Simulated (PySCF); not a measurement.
Ionisation energy of At by level of theory

At [Xe] 4f14 5d10 6s2 6p5 (2P) → At+ [Xe] 4f14 5d10 6s2 6p4 (3P), as a difference of total energies. Computed with PySCF 2.14 in aug-cc-pVDZ-PP with ECP60MDF (5s4p3d, 32 functions), with a scalar-relativistic core potential. Correlated levels: valence: 5s2 5p6 5d10 frozen. The calculations carry no spin-orbit coupling.

| method | ionisation energy (eV) |
| --- | --- |
| UHF | 9.027 |
| PBE | 9.981 |
| TPSS | 9.977 |
| MP2 (valence) | 9.557 |
| SCS-MP2 (valence) | 9.541 |
| CCSD (valence) | 9.570 |
| CCSD(T) (valence) | 9.584 |

Task: How much does correlation contribute at CCSD(T) (valence)?

Result: 9.584 − (9.027) = 0.557 eV, measured against UHF.

Spin-orbit coupling is strong in these open shells (close to jj coupling). The scalar numbers leave it out and a first-order estimate fails, so it can dominate the gap to the real levels.

Errors of the correlated levels include the incompleteness of this basis and the frozen core.

For comparison: 9.318 eV (measured; NIST Atomic Spectra Database, ionization energies).
